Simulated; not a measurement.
`[SiH3][SiH2][SiH2][SiH3]` + `BN[SiH2]C` → `BN([SiH3])[SiH2]C` + trisilane at 700 K and 1 bar (cleavage of the Si–Si bond).

Gas-phase electronic energies from the program, PBE0-D4/def2-TZVP geometries. CBS: MP2 limit from def2 TZ/QZ plus the TZ coupled-cluster correction, frozen cores. This one scheme is used for every species. One conformer a species, not always the lowest.

```
                   species  CCSD(T)/CBS energy (Eh)  H − E (kJ/mol)  S (J/(mol·K))
`[SiH3][SiH2][SiH2][SiH3]`              -1162.31008           330.4          580.8
               `BN[SiH2]C`               -411.50828           322.3          454.5
       `BN([SiH3])[SiH2]C`               -701.80462           386.8          542.5
      `[SiH3][SiH2][SiH3]`               -872.02658           258.7          476.9
```

H − E and S are ideal-gas, rigid-rotor, harmonic terms from PBE0-D4/def2-TZVP, for one conformer and one mirror image of each species. 1 Eh = 2625.50 kJ/mol, R = 8.31446 J/(mol·K).

**Question.** By hand: ΔE, ΔH, ΔS and ΔG.

**Answer.** ΔE = (-701.80462) + (-872.02658) − (-1162.31008) − (-411.50828) = -0.01284 Eh = -33.7 kJ/mol. Δ(H − E) = 386.8 + 258.7 − 330.4 − 322.3 = -7.2, so ΔH = -40.9 kJ/mol. ΔS = 542.5 + 476.9 − 580.8 − 454.5 = -15.9 J/(mol·K). ΔG = -40.9 − 700 × (-15.9)/1000 = -29.8 kJ/mol.

**Question.** By hand: the equilibrium constant, and the temperature at which ΔG would vanish if ΔH and ΔS stayed fixed.

**Answer.** log₁₀ K = −ΔG/(RT ln 10) = 2.2. ΔG = 0 at ΔH/ΔS = 2572 K, far beyond where these terms or the molecules hold.

ΔH outweighs TΔS. A doubt of 5 kJ/mol in ΔE shifts log₁₀ K by 0.4 here. Other conformers and mirror images would add mixing entropy, several J/(mol·K) or more a flexible species. Modes under 60 cm⁻¹, often nearly free rotors, make the harmonic entropy too high. These are equilibria of isolated gas molecules and say nothing of rates. Largest T1 diagnostic: 0.014 (customary marks: 0.02 for closed shells, 0.045 for open ones).

Wall times of runs on species here (11 to 15 atoms): PBE0-D4/def2-TZVP relaxation (4 runs), 7.5 to 37 s each on 2 to 4 threads, plus one NVIDIA H100 GPU for one of the runs; PBE0-D4/def2-TZVP vibrational analysis (4 runs), 52 s to 3.8 min each on 2 to 4 threads, plus one NVIDIA H100 GPU for one of the runs. They ran on various AMD EPYC, Arm Neoverse and Intel Xeon processors (where recorded). Some hosts and some GPUs were shared with other jobs. The program was a development build.
